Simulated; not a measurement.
Reactions of `C[SiH](N)[SiH2]N`.

Calculated with an electronic-structure code (gas phase, PBE0-D4/def2-TZVP geometries, no zero-point term in ΔE). CCSD(T)/CBS is the MP2 limit (def2-TZVPP, def2-QZVPP) plus CCSD(T) − MP2 in def2-TZVPP, frozen cores. This one scheme is used for every species, atoms too. Functionals use def2-TZVPP. No spin–orbit coupling; open shells (•) take unrestricted orbitals. Spin–orbit coupling would lower the free atoms: a little for C, Si. Elements past krypton have def2 core potentials. Bonds to Br, Se, Te are less sure, by a few kJ/mol each and by 10 to 20 or more in all where they break to atoms, as the def2 sets lack core-valence functions. Scalar relativity is left out up to krypton. Each species was taken in one conformer, which may not be the lowest.

```
                                                                reaction  B2PLYP (kJ/mol)  r2SCAN-D4 (kJ/mol)  CCSD(T)/CBS(def2) (kJ/mol)
                            `C[SiH](N)[SiH2]N` → `N[SiH2]`• + `C[SiH]N`•              296                 289                         322
                     `C[SiH](N)[SiH2]N` + NH₃ → `C[SiH](N)N` + `N[SiH3]`              -80                 -70                         -74
                `C[SiH](N)[SiH2]N` + H₂Se → `C[SiH](N)[SeH]` + `N[SiH3]`              -85                 -80                         -84
`C[SiH](N)[SiH2]N` + `N[Si](O)(F)F` → `N[SiH2]O[Si](N)(F)F` + `C[SiH2]N`             -144                -134                        -140
        `C[SiH](N)[SiH2]N` + `N[SiH2]S` → `N[SiH2]S[SiH2]N` + `C[SiH2]N`              -91                 -91                         -93
         `C[SiH](N)[SiH2]N` + `CC(F)Br` → `C[SiH](N)Br` + `CC(F)[SiH2]N`             -152                -147                        -154
                          `C[SiH](N)[SiH2]N` → C• + 10 H• + 2 N• + 2 Si•             5068                5110                        5135
             `C[SiH](N)[SiH2]N` + `B[TeH]` → `B[Te][SiH2]N` + `C[SiH2]N`              -72                 -68                         -72
             `C[SiH](N)[SiH2]N` + `FCCCl` → `N[SiH2]CCF` + `C[SiH](N)Cl`             -193                -192                        -192
                        `C[SiH](N)[SiH2]N` + H₂ → `N[SiH2][SiH2]N` + CH₄              -31                 -22                         -23
```

Largest T1 diagnostic: 0.015, for `N[SiH2]`•.

Wall-clock times of runs on species here (2 to 15 atoms): PBE0-D4/def2-TZVPP single point (24 runs), 0.05 to 6 s each on 2 to 4 threads, plus one NVIDIA H100 GPU for 3 of the runs; CCSD(T)/def2-QZVPP single point (8 runs), 0.15 s to 7.5 min each on 2 to 4 threads, plus one NVIDIA H100 GPU for 2 of the runs; MP2/def2-QZVPP single point (16 runs), 4.6 to 36 s each on 2 to 4 threads, plus one NVIDIA H100 GPU for 3 of the runs; PBE0-D4/def2-TZVP vibrational analysis (17 runs), 0.15 s to 2.4 min each on 2 to 4 threads, plus one NVIDIA H100 GPU for one of the runs. They ran on various AMD EPYC, Arm Neoverse and Intel Xeon processors (where recorded). Some hosts and some GPUs were shared, so the times are rough. The program was a development build.
